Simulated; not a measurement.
`CC=C1CC1` + BH₃ → `BC=C1CC1` + CH₄  (formal exchange of groups at a C–C bond)

Isolated molecules relaxed with PBE0-D4/def2-TZVP; ΔE leaves out vibrations. CCSD(T)/CBS is the MP2 limit (def2-TZVPP, def2-QZVPP) plus CCSD(T) − MP2 in def2-TZVPP, frozen cores. This one scheme is used for every species. DFT in def2-TZVPP. B3LYP here is the variant with VWN-RPA as its local correlation; programs differ in this.

```json
{"level": "PBE-D4", "ΔE (kJ/mol)": "-86.1"}
{"level": "r2SCAN-D4", "ΔE (kJ/mol)": "-87.0"}
{"level": "PBE0-D4", "ΔE (kJ/mol)": "-81.8"}
{"level": "ωB97M-V", "ΔE (kJ/mol)": "-79.8"}
{"level": "B2PLYP", "ΔE (kJ/mol)": "-81.0"}
{"level": "PBE0", "ΔE (kJ/mol)": "-82.3"}
{"level": "B3LYP", "ΔE (kJ/mol)": "-83.2"}
{"level": "SCS-MP2/def2-QZVPP", "ΔE (kJ/mol)": "-74.0"}
```

Problem. What does CCSD(T)/CBS give? (Best estimate.)

Solution. The program gave: -76.8 kJ/mol. The listed levels differ from it by -9.3, -10.2, -5.0, -3.0, -4.2, -5.5, -6.4, 2.8 kJ/mol.

Largest T1 diagnostic among the species: 0.011.

From PBE to PBE0 (25 % exact exchange), in def2-TZVPP and without D4, ΔE moves by +4.3 kJ/mol. In def2-TZVPP, CCSD(T) changes the Hartree–Fock value by −3.7 kJ/mol (the triples alone add −2.0 kJ/mol) and MP2 changes it by −4.9 kJ/mol.

CCSD(T)/CBS has its own doubt, a few kJ/mol and more with outer-core shells, so smaller differences from it don't rank the levels.

Wall-clock times of runs on species here (4 to 13 atoms): PBE0-D4/def2-TZVPP single point (4 runs), 0.25 to 1.9 s each; CCSD(T)/def2-TZVPP single point (4 runs), 0.55 to 90 s each. They ran on 2 to 4 threads of Arm Neoverse V2 or Intel Xeon 6975P-C (where recorded). Some hosts were shared, so the times are rough. The program was a development build.
